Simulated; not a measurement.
**Nudged elastic band run: Cl2GaH3N**

The input (input.yaml):

```yaml
crystal:
  periodic: [false, false, false]
  atoms:
    - { symbol: Ga, position_ang: [0.022098, -0.143469, -0.053549] }
    - { symbol: Cl, position_ang: [-0.094426, -1.138016, 1.847439] }
    - { symbol: "N", position_ang: [1.600099, 0.02727, -0.894958] }
    - { symbol: H, position_ang: [2.472926, -0.323431, -0.517583] }
    - { symbol: H, position_ang: [1.704856, 0.487047, -1.792144] }
    - { symbol: Cl, position_ang: [-1.773107, 0.635335, -0.935024] }
    - { symbol: H, position_ang: [0.059853, 0.455264, 4.450821] }
magnetization:
  spin_polarized: true
  initial_magnetization: 1
basis:
  gaussian: { orbitals: def2-SVP }
hamiltonian:
  xc: b3lyp
  dispersion: d4
neb:
  order_check: false
  images: 5
  f_tol: 0.2
  max_iterations: 60
  final_atoms:
    - { symbol: Ga, position_ang: [0.01714255, -0.75098623, -0.31811637] }
    - { symbol: Cl, position_ang: [0.32617955, -0.53905679, 2.87330942] }
    - { symbol: "N", position_ang: [1.54183208, -0.02473856, -1.07872829] }
    - { symbol: H, position_ang: [2.36651561, -0.61635906, -1.16098154] }
    - { symbol: H, position_ang: [1.8094416, 0.90188422, -0.74462239] }
    - { symbol: Cl, position_ang: [-1.49244676, 0.8161841, 0.23046581] }
    - { symbol: H, position_ang: [-0.57636563, 0.21307232, 2.30367536] }
  initial_path:
    images:
      - { positions_ang: [[0.022098, -0.143469, -0.053549], [-0.094426, -1.138016, 1.847439], [1.600099, 0.02727, -0.894958], [2.472926, -0.323431, -0.517583], [1.704856, 0.487047, -1.792144], [-1.773107, 0.635335, -0.935024], [0.059853, 0.455264, 4.450821]] }
      - { positions_ang: [[0.01499034, -0.08813163, -0.03590709], [-0.06439946, -0.7765511, 2.06102811], [1.62463291, 0.02249747, -0.91761469], [2.35503758, -0.51811477, -0.75908775], [1.8521969, 0.63407178, -1.59885559], [-1.82746751, 0.45762007, -0.99758212], [0.03730826, 0.26860818, 4.35302112]] }
      - { positions_ang: [[0.00788268, -0.03279426, -0.01826517], [-0.03437293, -0.4150862, 2.27461723], [1.64916682, 0.01772494, -0.94027139], [2.23714915, -0.71279854, -1.0005925], [1.99953779, 0.78109657, -1.40556717], [-1.88182803, 0.27990514, -1.06014024], [0.01476351, 0.08195235, 4.25522124]] }
      - { positions_ang: [[0.00077502, 0.02254311, -0.00062326], [-0.00434639, -0.05362131, 2.48820634], [1.67370072, 0.01295241, -0.96292808], [2.11926073, -0.90748231, -1.24209725], [2.14687869, 0.92812135, -1.21227876], [-1.93618854, 0.1021902, -1.12269836], [-0.00778123, -0.10470347, 4.15742137]] }
      - { positions_ang: [[0.00623086, -0.2353, -0.10645429], [0.10582892, -0.21543314, 2.61657403], [1.62974451, 0.00038875, -1.00152815], [2.20167902, -0.81044122, -1.21505868], [2.03439966, 0.91937564, -1.0563933], [-1.78827461, 0.34018817, -0.67164364], [-0.19730936, 0.00122179, 3.53950603]] }
      - { positions_ang: [[0.01168671, -0.49314311, -0.21228533], [0.21600424, -0.37724497, 2.74494173], [1.58578829, -0.0121749, -1.04012822], [2.28409732, -0.71340014, -1.18802011], [1.92192063, 0.91062993, -0.90050785], [-1.64036069, 0.57818613, -0.22058891], [-0.3868375, 0.10714706, 2.9215907]] }
      - { positions_ang: [[0.01714255, -0.75098623, -0.31811637], [0.32617955, -0.53905679, 2.87330942], [1.54183208, -0.02473856, -1.07872829], [2.36651561, -0.61635906, -1.16098154], [1.8094416, 0.90188422, -0.74462239], [-1.49244676, 0.8161841, 0.23046581], [-0.57636563, 0.21307232, 2.30367536]] }
```

Run as:

```bash
$ dft run input.yaml --threads 4 --pin off --max-ram 5120MiB --backend cpu --events-out ev --progress --plain --runs-dir out
```

Output, in part (warnings, iteration lines, the closing report on the highest movable image, with atoms numbered from 0):

```
NEB end point (image 0): max|allowed force component| = 7.525e-3 eV/Å (the criterion of neb.relax_end_points is 4.000e-2)
NEB end point (image 6): max|allowed force component| = 1.811e-2 eV/Å (the criterion of neb.relax_end_points is 4.000e-2)
NEB iter   1: max|band force component| = 5.415e1 eV/Å  barrier→ = 11.7990 eV  barrier← = 12.2091 eV  Δτ_max = 0.2000 Å  (218 SCF iters)
NEB iter   2: max|band force component| = 2.055e1 eV/Å  barrier→ = 3.1739 eV  barrier← = 3.5840 eV  Δτ_max = 0.2000 Å  (174 SCF iters)
NEB iter   3: max|band force component| = 1.227e1 eV/Å  barrier→ = 1.1746 eV  barrier← = 1.5847 eV  Δτ_max = 0.2000 Å  (168 SCF iters)
NEB iter   4: max|band force component| = 5.285e0 eV/Å  barrier→ = 0.4144 eV  barrier← = 0.8245 eV  Δτ_max = 0.1972 Å  (162 SCF iters)
NEB iter   5: max|band force component| = 1.905e0 eV/Å  barrier→ = 0.3882 eV  barrier← = 0.7983 eV  Δτ_max = 0.1752 Å  (164 SCF iters)
NEB iter   6: max|band force component| = 4.658e-1 eV/Å  barrier→ = 0.3626 eV  barrier← = 0.7727 eV  CI = image 2  Δτ_max = 0.1970 Å  (165 SCF iters)
NEB iter   7: max|band force component| = 2.835e-1 eV/Å  barrier→ = 0.4070 eV  barrier← = 0.8171 eV  CI = image 2  Δτ_max = 0.1966 Å  (159 SCF iters)
NEB iter   8: max|band force component| = 3.377e-1 eV/Å  barrier→ = 0.4049 eV  barrier← = 0.8150 eV  CI = image 2  Δτ_max = 0.1966 Å  (162 SCF iters)
NEB iter   9: max|band force component| = 3.744e-1 eV/Å  barrier→ = 0.3348 eV  barrier← = 0.7450 eV  CI = image 2  Δτ_max = 0.0991 Å  (163 SCF iters)
NEB iter  10: max|band force component| = 3.393e-1 eV/Å  barrier→ = 0.3172 eV  barrier← = 0.7273 eV  CI = image 2  Δτ_max = 0.1002 Å  (163 SCF iters)
NEB iter  11: max|band force component| = 2.972e-1 eV/Å  barrier→ = 0.3082 eV  barrier← = 0.7183 eV  CI = image 2  Δτ_max = 0.2000 Å  (161 SCF iters)
NEB iter  12: max|band force component| = 2.099e0 eV/Å  barrier→ = 0.4556 eV  barrier← = 0.8657 eV  CI = image 3  Δτ_max = 0.1007 Å  (161 SCF iters)
NEB iter  13: max|band force component| = 1.362e0 eV/Å  barrier→ = 0.4359 eV  barrier← = 0.8460 eV  CI = image 3  Δτ_max = 0.1978 Å  (162 SCF iters)
NEB iter  14: max|band force component| = 1.082e0 eV/Å  barrier→ = 0.4838 eV  barrier← = 0.8940 eV  CI = image 3  Δτ_max = 0.1970 Å  (166 SCF iters)
NEB iter  15: max|band force component| = 9.828e-1 eV/Å  barrier→ = 0.4784 eV  barrier← = 0.8885 eV  CI = image 3  Δτ_max = 0.1985 Å  (160 SCF iters)
NEB iter  16: max|band force component| = 9.031e-1 eV/Å  barrier→ = 0.4480 eV  barrier← = 0.8581 eV  CI = image 3  Δτ_max = 0.1986 Å  (159 SCF iters)
NEB iter  17: max|band force component| = 7.128e-1 eV/Å  barrier→ = 0.5136 eV  barrier← = 0.9237 eV  CI = image 3  Δτ_max = 0.1994 Å  (164 SCF iters)
NEB iter  18: max|band force component| = 5.270e-1 eV/Å  barrier→ = 0.4888 eV  barrier← = 0.8989 eV  CI = image 3  Δτ_max = 0.2000 Å  (165 SCF iters)
NEB iter  19: max|band force component| = 5.534e-1 eV/Å  barrier→ = 0.4744 eV  barrier← = 0.8845 eV  CI = image 3  Δτ_max = 0.1012 Å  (166 SCF iters)
NEB iter  20: max|band force component| = 4.100e-1 eV/Å  barrier→ = 0.4648 eV  barrier← = 0.8749 eV  CI = image 3  Δτ_max = 0.1005 Å  (165 SCF iters)
NEB iter  21: max|band force component| = 1.751e-1 eV/Å  barrier→ = 0.4457 eV  barrier← = 0.8558 eV  CI = image 3  Δτ_max = 0.0000 Å  (329 SCF iters)
Total energy: -78949.39759393 eV, -2901.3368477533 hartree
Atom 0 at     0.087825    -0.023441     0.039341 Å, force     0.055247     0.031528     0.052677 eV/Å
Atom 1 at     0.056884     0.147181     2.389439 Å, force    -0.073021    -0.032293     0.091005 eV/Å
Atom 2 at     1.609797     0.200720    -0.942648 Å, force     0.054074    -0.138583    -0.077777 eV/Å
Atom 3 at     1.631423    -0.200392    -1.879633 Å, force    -0.008040     0.070579     0.012704 eV/Å
Atom 4 at     2.522020     0.116561    -0.499432 Å, force    -0.057025     0.045930     0.029150 eV/Å
Atom 5 at    -1.790204    -0.375290    -0.983636 Å, force    -0.025829    -0.002921    -0.042484 eV/Å
Atom 6 at    -0.125446     0.134661     3.981571 Å, force     0.054593     0.025760    -0.065274 eV/Å
Dipole moment:     0.502812    -0.107820    -0.101023 e Å
```

The run converged. The threshold of 0.2 eV/Å is loose, so the images may lie well off the minimum-energy path. The profile has 2 maxima (images 1, 3) with wells between them (image 2): this band takes more than one step, which may be the mechanism or a detour left from its start path. The order of the point at the top wasn't checked.

Final band (atoms are numbered from 1 in the order of the input):

| image | path coordinate (Å) | energy (eV) | Ga1–Cl2 (Å) | Cl2–H7 (Å) |
| --- | --- | --- | --- | --- |
| 0 | 0.00 | 0.00 | 2.15 | 3.06 |
| 1 | 2.42 | 0.16 | 2.15 | 4.70 |
| 2 | 4.86 | 0.02 | 2.15 | 4.29 |
| 3 | 7.29 | 0.45 | 2.36 | 1.60 |
| 4 | 8.81 | -0.26 | 3.15 | 1.28 |
| 5 | 10.32 | -0.30 | 3.14 | 1.30 |
| 6 | 11.85 | -0.41 | 3.21 | 1.31 |

Run time: 5 min on 4 threads of Intel(R) Xeon(R) Platinum 8259CL CPU @ 2.50GHz (Skylake/Cascade Lake) (shared host), peak memory 0.36 GiB.
